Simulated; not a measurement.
# Nudged elastic band run: SiC$_{18}$F$_{4}$

The input (input.yaml):

```yaml
crystal:
  lattice:
    - [7.398, 0.0, 0.0]
    - [-3.699, 6.406856, 0.0]
    - [0.0, 0.0, 12.0]
  atoms:
    - { symbol: C, position: [0.00165598, -0.00768324, 0.05756234] }
    - { symbol: C, position: [0.2262607, 0.10462332, 0.05757556] }
    - { symbol: C, position: [0.00291769, 0.32795805, 0.05765848] }
    - { symbol: C, position: [0.22506599, 0.43906638, 0.05757913] }
    - { symbol: C, position: [0.00400664, 0.66013473, 0.05763749] }
    - { symbol: C, position: [0.22394589, 0.77006349, 0.05753387] }
    - { symbol: C, position: [0.3362227, -0.00534826, 0.05754997] }
    - { symbol: C, position: [0.55833917, 0.10569013, 0.05755389] }
    - { symbol: C, position: [0.3373258, 0.32674007, 0.057574] }
    - { symbol: C, position: [0.55724762, 0.43672824, 0.05758589] }
    - { symbol: C, position: [0.33500875, 0.65900237, 0.05751281] }
    - { symbol: C, position: [0.55959478, 0.77128862, 0.05753157] }
    - { symbol: C, position: [0.6706473, -0.00661103, 0.05752013] }
    - { symbol: C, position: [0.89056924, 0.10332943, 0.05753536] }
    - { symbol: C, position: [0.66826162, 0.32563051, 0.05760504] }
    - { symbol: C, position: [0.8929128, 0.43796818, 0.05771459] }
    - { symbol: C, position: [0.66955223, 0.66132077, 0.0575893] }
    - { symbol: C, position: [0.89166438, 0.77238453, 0.0576044] }
    - { symbol: Si, position: [0.93906441, 0.41341689, 0.3925238] }
    - { symbol: F, position: [0.75699885, 0.4477538, 0.35137112] }
    - { symbol: F, position: [0.90087177, 0.19602195, 0.35063647] }
    - { symbol: F, position: [1.15258311, 0.59160135, 0.34584197] }
    - { symbol: F, position: [0.94576839, 0.41826963, 0.5233322] }
basis:
  ecutwfc: 420.0
kpoints:
  mp_grid: { grid: [2, 2, 1] }
hamiltonian:
  xc: pbesol
  pseudopotentials: { kind: paw, paw: { folder: soft_1 } }
scf:
  occupations: { method: gaussian, width: 0.02 }
  lower_state_search: "off"
neb:
  images: 5
  f_tol: 0.03
  initial_path: idpp
  max_iterations: 25
  optimiser: fire
  final_atoms:
    - { symbol: C, position: [0.03509997, 0.00376903, 0.04656116] }
    - { symbol: C, position: [0.25801192, 0.11522813, 0.04655017] }
    - { symbol: C, position: [0.03674608, 0.33649089, 0.04659978] }
    - { symbol: C, position: [0.256385, 0.44633315, 0.04654265] }
    - { symbol: C, position: [0.03450504, 0.66821884, 0.04656453] }
    - { symbol: C, position: [0.25862988, 0.78026949, 0.04654803] }
    - { symbol: C, position: [0.37009107, 0.00318361, 0.0465518] }
    - { symbol: C, position: [0.5897303, 0.11298553, 0.04658255] }
    - { symbol: C, position: [0.36784136, 0.33486362, 0.04654593] }
    - { symbol: C, position: [0.59198445, 0.44695664, 0.04657964] }
    - { symbol: C, position: [0.36846859, 0.67046176, 0.04653499] }
    - { symbol: C, position: [0.59138445, 0.78192297, 0.04654023] }
    - { symbol: C, position: [0.70119605, 0.00153855, 0.046579] }
    - { symbol: C, position: [0.92529756, 0.11359142, 0.04659703] }
    - { symbol: C, position: [0.70178885, 0.33710655, 0.04662633] }
    - { symbol: C, position: [0.9247108, 0.44858106, 0.04662874] }
    - { symbol: C, position: [0.70345078, 0.66987935, 0.04654653] }
    - { symbol: C, position: [0.92305591, 0.77968106, 0.04654882] }
    - { symbol: Si, position: [0.83287858, 0.43282306, 0.40763673] }
    - { symbol: F, position: [0.86822658, 0.6197174, 0.33110186] }
    - { symbol: F, position: [0.82238581, 0.25261971, 0.33390517] }
    - { symbol: F, position: [1.0183918, 0.50905883, 0.49249312] }
    - { symbol: F, position: [0.62247656, 0.35021703, 0.47321513] }
  order_check: true
```

Launched with:

```bash
$ dft run input.yaml --threads 1 --pin off --max-ram 3072MiB --backend cpu --events-out ev --progress --plain --runs-dir out
```

Output, in part (warnings, iteration lines):

```
NEB end point (image 0): max|allowed force component| = 7.554e-3 eV/Å (the criterion of neb.relax_end_points is 1.000e-2)
NEB end point (image 6): max|allowed force component| = 2.869e-2 eV/Å (the criterion of neb.relax_end_points is 1.000e-2)
NEB iter   1: max|band force component| = 1.421e0 eV/Å  barrier→ = 0.1078 eV  barrier← = 0.1003 eV  Δτ_max = 0.0222 Å  (74 SCF iters)
NEB iter   2: max|band force component| = 5.402e-1 eV/Å  barrier→ = 0.0622 eV  barrier← = 0.0547 eV  Δτ_max = 0.0236 Å  (35 SCF iters)
NEB iter   3: max|band force component| = 1.026e0 eV/Å  barrier→ = 0.0635 eV  barrier← = 0.0560 eV  Δτ_max = 0.0041 Å  (33 SCF iters)
NEB iter   4: max|band force component| = 7.286e-1 eV/Å  barrier→ = 0.0498 eV  barrier← = 0.0423 eV  Δτ_max = 0.0070 Å  (27 SCF iters)
NEB iter   5: max|band force component| = 4.510e-1 eV/Å  barrier→ = 0.0360 eV  barrier← = 0.0286 eV  CI = image 3  Δτ_max = 0.0087 Å  (31 SCF iters)
NEB iter   6: max|band force component| = 4.757e-1 eV/Å  barrier→ = 0.0336 eV  barrier← = 0.0261 eV  CI = image 3  Δτ_max = 0.0005 Å  (33 SCF iters)
NEB iter   7: max|band force component| = 4.446e-1 eV/Å  barrier→ = 0.0329 eV  barrier← = 0.0254 eV  CI = image 3  Δτ_max = 0.0009 Å  (16 SCF iters)
NEB iter   8: max|band force component| = 3.843e-1 eV/Å  barrier→ = 0.0316 eV  barrier← = 0.0241 eV  CI = image 3  Δτ_max = 0.0013 Å  (22 SCF iters)
NEB iter   9: max|band force component| = 3.034e-1 eV/Å  barrier→ = 0.0299 eV  barrier← = 0.0225 eV  CI = image 3  Δτ_max = 0.0017 Å  (23 SCF iters)
NEB iter  10: max|band force component| = 2.841e-1 eV/Å  barrier→ = 0.0283 eV  barrier← = 0.0208 eV  CI = image 3  Δτ_max = 0.0019 Å  (24 SCF iters)
NEB iter  11: max|band force component| = 2.621e-1 eV/Å  barrier→ = 0.0267 eV  barrier← = 0.0193 eV  CI = image 3  Δτ_max = 0.0020 Å  (24 SCF iters)
NEB iter  12: max|band force component| = 2.388e-1 eV/Å  barrier→ = 0.0254 eV  barrier← = 0.0179 eV  CI = image 3  Δτ_max = 0.0025 Å  (23 SCF iters)
NEB iter  13: max|band force component| = 2.366e-1 eV/Å  barrier→ = 0.0240 eV  barrier← = 0.0166 eV  CI = image 3  Δτ_max = 0.0030 Å  (23 SCF iters)
NEB iter  14: max|band force component| = 2.327e-1 eV/Å  barrier→ = 0.0224 eV  barrier← = 0.0150 eV  CI = image 3  Δτ_max = 0.0036 Å  (26 SCF iters)
NEB iter  15: max|band force component| = 2.088e-1 eV/Å  barrier→ = 0.0203 eV  barrier← = 0.0129 eV  CI = image 3  Δτ_max = 0.0044 Å  (24 SCF iters)
NEB iter  16: max|band force component| = 1.625e-1 eV/Å  barrier→ = 0.0176 eV  barrier← = 0.0102 eV  CI = image 3  Δτ_max = 0.0053 Å  (26 SCF iters)
NEB iter  17: max|band force component| = 1.209e-1 eV/Å  barrier→ = 0.0148 eV  barrier← = 0.0073 eV  CI = image 3  Δτ_max = 0.0062 Å  (29 SCF iters)
NEB iter  18: max|band force component| = 1.233e-1 eV/Å  barrier→ = 0.0125 eV  barrier← = 0.0050 eV  CI = image 3  Δτ_max = 0.0069 Å  (29 SCF iters)
NEB iter  19: max|band force component| = 1.670e-1 eV/Å  barrier→ = 0.0108 eV  barrier← = 0.0034 eV  CI = image 3  Δτ_max = 0.0075 Å  (29 SCF iters)
NEB iter  20: max|band force component| = 1.334e-1 eV/Å  barrier→ = 0.0095 eV  barrier← = 0.0021 eV  CI = image 4  Δτ_max = 0.0080 Å  (29 SCF iters)
NEB iter  21: max|band force component| = 8.044e-2 eV/Å  barrier→ = 0.0088 eV  barrier← = 0.0013 eV  CI = image 4  Δτ_max = 0.0006 Å  (28 SCF iters)
NEB iter  22: max|band force component| = 7.649e-2 eV/Å  barrier→ = 0.0087 eV  barrier← = 0.0012 eV  CI = image 4  Δτ_max = 0.0011 Å  (18 SCF iters)
NEB iter  23: max|band force component| = 6.894e-2 eV/Å  barrier→ = 0.0085 eV  barrier← = 0.0010 eV  CI = image 4  Δτ_max = 0.0015 Å  (20 SCF iters)
NEB iter  24: max|band force component| = 6.022e-2 eV/Å  barrier→ = 0.0083 eV  barrier← = 0.0008 eV  CI = image 4  Δτ_max = 0.0019 Å  (20 SCF iters)
NEB iter  25: max|band force component| = 5.392e-2 eV/Å  barrier→ = 0.0080 eV  barrier← = 0.0006 eV  CI = image 4  Δτ_max = 0.0022 Å  (22 SCF iters)
Error: NEB band did not converge after 25 iterations: max|band force component| = 5.39e-2 eV/Å (threshold 3.0e-2); raise `neb.max_iterations` in a new run, which can start from the last band evaluated (`neb.initial_path`, with `crystal.atoms` and `neb.final_atoms` set to its first and last images), …
```

It did not converge within its limit. The band didn't meet its force threshold, so its energies are provisional: the largest band force was still 0.05 eV/Å, and over the last iterations the top stayed at 0.01 eV. Limits of this set-up: slab without dipole correction, no dispersion correction for a molecule that may bind weakly, PAW files made for another functional.

Final band:

```
image  path coordinate (Å)  energy (eV)
    0                 0.00        0.000
    1                 0.62        0.002
    2                 1.24        0.005
    3                 1.86        0.007
    4                 2.48        0.008
    5                 3.10        0.008
    6                 3.72        0.007
```

Run time: 16 min on 1 thread of Arm Neoverse V2, with other jobs on the host, peak memory 1.1 GiB.
